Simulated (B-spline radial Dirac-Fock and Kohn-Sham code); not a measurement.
# How the settings move the core levels of Lr⁴⁺

ΔSCF core binding energies without Breit or QED terms, calculated with a radial atomic solver. Keys: rel is the Hamiltonian (dirac, or spin-free x2c and nr, where L3 and M5 stand for the whole 2p and 3d shells), method is hf or an exchange,correlation pair (spin-unpolarised, also for the hole states), nuc the nuclear model, radius_factor scales its radius, rmax is the box in bohr, h the logarithmic mesh step, order the B-spline order, points the quadrature points per cell, c_factor scales the speed of light, and damp, ndamp, maxit and tol steer the iteration. The run stops when the commutator error falls below 10·tol·max(1, Z/10), or the numerical noise floor, and the energy has settled to about 1e-8 Ha; the virial ratio is −V/T.

Base input:

```json
{"items": [{"Z": 103, "q": 4, "cfg": [[1, 0, 2], [2, 0, 2], [2, 1, 6], [3, 0, 2], [3, 1, 6], [3, 2, 10], [4, 0, 2], [4, 1, 6], [4, 2, 10], [4, 3, 14], [5, 0, 2], [5, 1, 6], [5, 2, 10], [5, 3, 13], [6, 0, 2], [6, 1, 6]], "A": 266, "rrms": 5.9465, "do": "settings", "holes": ["K", "L3", "M5"],
  "settings": [{"rel": "dirac", "method": "hf", "nuc": "fermi", "radius_factor": 1.0, "rmax": 45.0, "h": 0.3, "order": 8, "points": 10, "c_factor": 1.0, "maxit": 60, "damp": 0.5, "ndamp": 3, "tol": 1e-08}]}]}
```

The ground state converged in 11 iterations, with total energy -37703.96829 Ha, virial ratio 1.76047 and highest orbital energy -63.13 eV. ΔSCF binding energies: K (1s) 154113.7 eV, L3 (2p3/2) 22496.0 eV, M5 (3d5/2) 4941.4 eV.

Changes from the base run:

| changed setting | Δ total energy (Ha) | Δ K (eV) | Δ L3 (eV) | Δ M5 (eV) | iterations |
| --- | --- | --- | --- | --- | --- |
| rel = "x2c" | ? | ? | ? | ? | ? |
| nuc = "sphere"; order = 5; damp = 0.8 | +0.15071 | -1.20 | +0.04 | +0.04 | 11 |
| order = 5 | +0.03062 | +0.03 | +0.03 | +0.04 | 11 |
| c_factor = 0.9 | -1586.38524 | +10222.83 | +33.50 | -49.29 | 10 |
| method = "rpbe,pbe"; nuc = "sphere"; rmax = 60.0 | -20.18881 | +130.09 | -66.70 | -36.16 | 10 |
| method = "rpbe,pbe" | -20.30904 | +131.32 | -66.70 | -36.17 | 10 |
| damp = 0.8 | 0.00000 | 0.00 | 0.00 | 0.00 | 11 |

Q: What does the change rel = "x2c" do?

A: The total energy moves by +163.38618 Ha and the binding energies by K -186.82 eV, L3 +1794.19 eV, M5 +122.56 eV; the run takes 11 iterations.
